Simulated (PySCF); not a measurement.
Intended: C3H12Si2 (SMILES C[Si](C)(C)[SiH3]), singlet, geometry from GFN2-xTB, PySCF with CASSCF(2,3)/STO-3G.

PySCF was given this input:
```python
from pyscf import gto, scf, mcscf
import numpy

mol = gto.M(
    atom='''
Si    1.071870    1.601854    0.373803
Si   -0.198312   -0.296367   -0.069159
C    -0.632792   -1.239107    1.538002
C     0.736405   -1.513681   -1.211502
C    -1.845683    0.149356   -0.934027
H     2.343736    1.295191    1.037790
H     1.422940    2.349276   -0.838910
H     0.383482    2.557726    1.248442
H    -1.226340   -2.127216    1.337499
H     0.263948   -1.557788    2.061882
H    -1.202284   -0.613436    2.219445
H     1.669166   -1.839586   -0.759958
H     0.980429   -1.051150   -2.163693
H     0.147910   -2.402804   -1.422153
H    -1.669590    0.655639   -1.878918
H    -2.447085    0.811555   -0.317620
H    -2.443708   -0.733629   -1.143654
''',
    basis='sto-3g',
    charge=0,
    spin=0,
    verbose=4,
)

mf = scf.RHF(mol)
mf.kernel()
mc = mcscf.CASSCF(mf, 2, 3)
mc.fix_spin_(ss=0.0)
mc.kernel()
occ = numpy.linalg.eigvalsh(mc.fcisolver.make_rdm1(mc.ci, mc.ncas, mc.nelecas))[::-1]
ss = mc.fcisolver.spin_square(mc.ci, mc.ncas, mc.nelecas)[0]
print('natural occupations', occ.round(4), ' <S^2>', round(ss, 4))
```

The log (banner, timings and long lists left out):

```
number of NR cGTOs = 45
basis = sto-3g
ecp = {}

******** <class 'pyscf.scf.hf.RHF'> ********
method = RHF
initial guess = minao
damping factor = 0
level_shift factor = 0
DIIS = <class 'pyscf.scf.diis.CDIIS'>
diis_start_cycle = 1
diis_space = 8
diis_damp = 0
SCF conv_tol = 1e-09
SCF conv_tol_grad = None
SCF max_cycles = 50
direct_scf = True
direct_scf_tol = 1e-13
Set gradient conv threshold to 3.16228e-05
Initial guess from minao.
init E= -690.186039383656
  HOMO = -0.271130148500242  LUMO = 0.245209148399103  gap/eV = 14.05031
cycle= 1 E= -690.45900696602  delta_E= -0.273  |g|= 0.227  |ddm|= 4.37
  HOMO = -0.305535157003012  LUMO = 0.395963094298933  gap/eV = 19.08874
cycle= 2 E= -690.481036697405  delta_E= -0.022  |g|= 0.0509  |ddm|= 0.442
  HOMO = -0.316961473141683  LUMO = 0.391582700285557  gap/eV = 19.28047
cycle= 3 E= -690.482333736721  delta_E= -0.0013  |g|= 0.013  |ddm|= 0.111
  HOMO = -0.317301625761044  LUMO = 0.392464790972046  gap/eV = 19.31373
cycle= 4 E= -690.482401689678  delta_E= -6.8e-05  |g|= 0.00087  |ddm|= 0.027
  HOMO = -0.316813361012775  LUMO = 0.393044725938311  gap/eV = 19.31622
cycle= 5 E= -690.482402076469  delta_E= -3.87e-07  |g|= 0.000162  |ddm|= 0.00176
  HOMO = -0.316882667736355  LUMO = 0.392979107072562  gap/eV = 19.31632
cycle= 6 E= -690.482402092971  delta_E= -1.65e-08  |g|= 2.67e-05  |ddm|= 0.000398
  HOMO = -0.316893376628623  LUMO = 0.392969487998444  gap/eV = 19.31635
cycle= 7 E= -690.482402093488  delta_E= -5.17e-10  |g|= 4.85e-06  |ddm|= 7.17e-05
  HOMO = -0.316892724173571  LUMO = 0.392969889250453  gap/eV = 19.31635
Extra cycle  E= -690.482402093511  delta_E= -2.32e-11  |g|= 1.69e-06  |ddm|= 1.12e-05
converged SCF energy = -690.482402093511
Traceback (most recent call last):
  File "input.py", line 34, in <module>
  File "site-packages/pyscf/mcscf/mc1step.py", line 870, in kernel
  File "site-packages/pyscf/mcscf/casci.py", line 875, in check_sanity
  File "site-packages/pyscf/mcscf/casci.py", line 825, in ncore
AssertionError
```

**Question.** What went wrong, and how is it mended?

**Answer.** The numbers of orbitals and electrons are swapped; PySCF takes orbitals first. The run stops with an error: `AssertionError`. Mend: CASSCF(mf, 3, 2).
```diff
 mf.kernel()
-mc = mcscf.CASSCF(mf, 2, 3)
+mc = mcscf.CASSCF(mf, 3, 2)
 mc.fix_spin_(ss=0.0)
```
The mended run converges to -690.49329 Eh.
